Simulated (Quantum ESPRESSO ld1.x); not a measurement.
Fr3+, 84 electrons, occupied as [Hg] 6p4.

Calculated with ld1.x of Quantum ESPRESSO 7.5: Dirac Kohn-Sham, PBE, spin-unpolarised, spherical densities, point nucleus; open shells fill j = l - 1/2 first.

Energy parts (eV):
total: -661964
kinetic: 789920
electron-nucleus: -1688719
Hartree: 248595
exchange-correlation: -11760

Orbitals (lengths in bohr, moments of r in powers of bohr; <r^-3> diverges for s and p1/2; r(90%) holds 90 % of the orbital's charge):
| orbital | occ. | eigenvalue (eV) | <r^-3> | r(90%) |
|---|---|---|---|---|
| 1s1/2 | 2 | -101239.264 | - | 0.0272 |
| 2s1/2 | 2 | -18523.553 | - | 0.0968 |
| 2p1/2 | 2 | -17825.255 | - | 0.0843 |
| 2p3/2 | 4 | -14914.998 | 28870 | 0.0970 |
| 3s1/2 | 2 | -4588.900 | - | 0.236 |
| 3p1/2 | 2 | -4273.089 | - | 0.227 |
| 3p3/2 | 4 | -3612.687 | 6990 | 0.251 |
| 3d3/2 | 4 | -3104.215 | 1236 | 0.226 |
| 3d5/2 | 6 | -2966.670 | 980.6 | 0.233 |
| 4s1/2 | 2 | -1130.843 | - | 0.501 |
| 4p1/2 | 2 | -991.286 | - | 0.507 |
| 4p3/2 | 4 | -824.219 | 1782 | 0.557 |
| 4d3/2 | 4 | -599.558 | 291.0 | 0.572 |
| 4d5/2 | 6 | -568.489 | 225.1 | 0.587 |
| 4f5/2 | 6 | -274.825 | 52.91 | 0.618 |
| 4f7/2 | 8 | -267.205 | 49.85 | 0.626 |
| 5s1/2 | 2 | -248.166 | - | 1.06 |
| 5p1/2 | 2 | -196.986 | - | 1.13 |
| 5p3/2 | 4 | -161.168 | 379.1 | 1.25 |
| 5d3/2 | 4 | -87.436 | 47.71 | 1.49 |
| 5d5/2 | 6 | -82.442 | 36.32 | 1.54 |
| 6s1/2 | 2 | -54.060 | - | 2.43 |
| 6p1/2 | 2 | -40.492 | - | 2.77 |
| 6p3/2 | 2 | -35.023 | 57.27 | 3.07 |

The highest occupied level is 6p3/2 at -35.023 eV. For comparison, the ionisation energy in NIST's Atomic Spectra Database is 39 eV (theoretical). In exact Kohn-Sham theory the highest level is minus the ionisation energy, but local and semilocal functionals leave it too shallow, through self-interaction and a potential that decays too fast; potentials with the right tail come closer. The density falls to 0.001 e/bohr^3 at r = 3.74 bohr.

Beside tabulated values, note that spin-unpolarised runs miss the spin-polarisation part of the exchange energy of open shells.

Time and hardware: the run behind this took 1.4 s of wall time on one thread (processor not recorded).
